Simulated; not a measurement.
Values are calculated unless marked as measured or tabulated.
Exchange energies: the exact (Fock) value of the Kohn-Sham orbitals and density-functional approximations, in hartree. Species: Eu35+ [Ar] 3d10; Po4+ [Hg]. Code: a radial shooting solver on a logarithmic mesh with Libxc functionals. Model: non-relativistic Kohn-Sham, LDA (Slater exchange, Perdew-Wang correlation), spin-polarised, spherical densities, point nucleus. Every spin shell is full or empty, so the densities are truly spherical. Functionals are evaluated on that one density, not self-consistently.

functional     Eu35+      Po4+
exact       -182.676  -371.948
LDA          -172.71   -358.04
B88          -182.29   -372.13
PBEsol       -177.87   -365.34
RPBE         -181.88   -371.06
OPTX         -184.63   -379.17
AM05         -173.64   -358.75
B86b         -182.17   -371.88
EV93         -182.17   -369.97
revTPSS      -180.61   -368.56
SCAN         -182.76   -372.08
r2SCAN       -182.27   -371.20

Of two timed runs behind this, the shorter needed 0.15 s of wall time and the longer 0.31 s, on one thread (processor not recorded).
